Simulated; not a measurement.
Cm I, configuration [Rn] 5f7 6d1 7s2. Method: scalar-relativistic Kohn-Sham, Wu-Cohen GGA, spin-polarised, spherical densities, point nucleus; open shells are filled with parallel spins first (spin-orbit coupling, left out, can overturn this in heavy ions); computed with a radial shooting solver on a logarithmic mesh with Libxc functionals.

Normalised radial functions P(r) = r R(r), r in bohr:

| r | 6p down | 7s up | 7s down |
|---|---|---|---|
| 0.0007229 | 0.0015 | 0.0206 | 0.0190 |
| 0.0009955 | 0.0025 | 0.0250 | 0.0231 |
| 0.001371 | 0.0042 | 0.0299 | 0.0276 |
| 0.001903 | 0.0070 | 0.0352 | 0.0325 |
| 0.002621 | 0.0115 | 0.0402 | 0.0371 |
| 0.003609 | 0.0188 | 0.0439 | 0.0405 |
| 0.004971 | 0.0302 | 0.0447 | 0.0413 |
| 0.006845 | 0.0476 | 0.0406 | 0.0375 |
| 0.009427 | 0.0726 | 0.0288 | 0.0266 |
| 0.01309 | 0.1061 | 0.0069 | 0.0063 |
| 0.01802 | 0.1418 | -0.0229 | -0.0212 |
| 0.02482 | 0.1664 | -0.0530 | -0.0490 |
| 0.03418 | 0.1542 | -0.0665 | -0.0614 |
| 0.04707 | 0.0755 | -0.0427 | -0.0394 |
| 0.06481 | -0.0714 | 0.0221 | 0.0204 |
| 0.08998 | -0.2127 | 0.0869 | 0.0803 |
| 0.1239 | -0.1873 | 0.0683 | 0.0630 |
| 0.1706 | 0.0664 | -0.0497 | -0.0459 |
| 0.235 | 0.3119 | -0.1286 | -0.1188 |
| 0.3236 | 0.1647 | -0.0139 | -0.0129 |
| 0.4457 | -0.3038 | 0.1670 | 0.1541 |
| 0.6137 | -0.4444 | 0.1042 | 0.0961 |
| 0.852 | 0.0956 | -0.1830 | -0.1690 |
| 1.173 | 0.7371 | -0.2693 | -0.2533 |
| 1.616 | 0.8891 | 0.0152 | -0.0009 |
| 2.225 | 0.5958 | 0.4090 | 0.3657 |
| 3.064 | 0.2481 | 0.5940 | 0.5642 |
| 4.22 | 0.0631 | 0.5011 | 0.5122 |
| 5.858 | 0.0080 | 0.2591 | 0.2921 |
| 8.067 | 0.0005 | 0.0851 | 0.1092 |
| 11.11 | 0.0000 | 0.0156 | 0.0237 |

6p down: eigenvalue -23.925 eV, 4 radial nodes at r = 0.0562, 0.159, 0.365, 0.816 bohr, <r> = 1.71 bohr, 90 % of the charge inside 2.48 bohr. 7s up: eigenvalue -4.853 eV, 6 radial nodes at r = 0.0142, 0.0590, 0.152, 0.331, 0.696, 1.60 bohr, <r> = 3.73 bohr, 90 % of the charge inside 5.46 bohr. 7s down: eigenvalue -4.010 eV, 6 radial nodes at r = 0.0142, 0.0590, 0.152, 0.331, 0.696, 1.62 bohr, <r> = 3.94 bohr, 90 % of the charge inside 5.81 bohr.

The run behind this took 0.38 s of wall time on one thread (processor not recorded).
